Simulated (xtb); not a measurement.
Input for xtb:
```
$ xtb mol.xyz --gfn 2 --opt vtight --json

# file mol.xyz
6

B     -0.70639021     0.01019942    -0.00109513
N      0.72955613    -0.03011939     0.01559081
H     -1.29420367    -0.97114796    -0.00944263
H     -1.23769403     1.09131915     0.02460815
H      1.30063880     0.75627533     0.03692592
H      1.19864162    -0.92581342     0.01530996
```

### Question
What does this run give for the dipole moment, total energy at the end of the optimisation, HOMO-LUMO gap?

### Answer

| Quantity | Value |
|---|---|
| dipole moment | 2.13 D |
| total energy at the end of the optimisation | -6.214142 Ha |
| HOMO-LUMO gap | 6.07 eV |
